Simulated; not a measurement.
La2+, configuration [Kr] 4d10 5s2 5p5 5d1 6s1 (not the ground configuration).

Method: scalar-relativistic Kohn-Sham, PBE, spin-polarised, spherical densities, point nucleus; open shells are filled with parallel spins first (spin-orbit coupling, left out, can overturn this in heavy ions); computed with a radial shooting solver on a logarithmic mesh with Libxc functionals.

Energy parts (hartree):
part                       energy
total                  -8491.8819
kinetic                 8982.9567
electron-nucleus      -20515.6177
Hartree                 3243.3401
exchange-correlation    -202.5609

Orbitals (lengths in bohr, moments of r in powers of bohr):
orbital	occ.	eigenvalue (hartree)	<r^4>	<r>
1s up	1	-1424.813	1.917e-06	0.02507
1s down	1	-1424.810	1.917e-06	0.02507
2s up	1	-227.3813	0.0003185	0.1074
2s down	1	-227.3782	0.0003185	0.1074
2p up	3	-203.8555	0.0002326	0.09424
2p down	3	-203.8520	0.0002326	0.09424
3s up	1	-49.16134	0.01307	0.2852
3s down	1	-49.15818	0.01307	0.2852
3p up	3	-41.65002	0.01367	0.2832
3p down	3	-41.64647	0.01367	0.2832
3d up	5	-30.86168	0.01146	0.2600
3d down	5	-30.85778	0.01145	0.2599
4s up	1	-10.45917	0.3383	0.6540
4s down	1	-10.45149	0.3380	0.6540
4p up	3	-8.01596	0.4450	0.6928
4p down	3	-8.00831	0.4439	0.6927
4d up	5	-4.48118	0.7565	0.7669
4d down	5	-4.47173	0.7488	0.7658
5s up	1	-2.07153	10.18	1.538
5s down	1	-2.01991	9.981	1.530
5p up	3	-1.44818	17.95	1.756
5p down	2	-1.38953	17.69	1.748
5d up	1	-0.66604	73.16	2.429
5d down	0	-0.60209	73.91	2.433
6s up	1	-0.57641	280.8	3.558
6s down	0	-0.51843	278.1	3.548

The highest occupied level is 6s up at -15.685 eV. The configuration is held as typed, so some empty levels lie below it. The density falls to 0.001 e/bohr^3 at r = 4.53 bohr.

Time and hardware: the run behind this needed 0.33 s on one thread (processor not recorded).
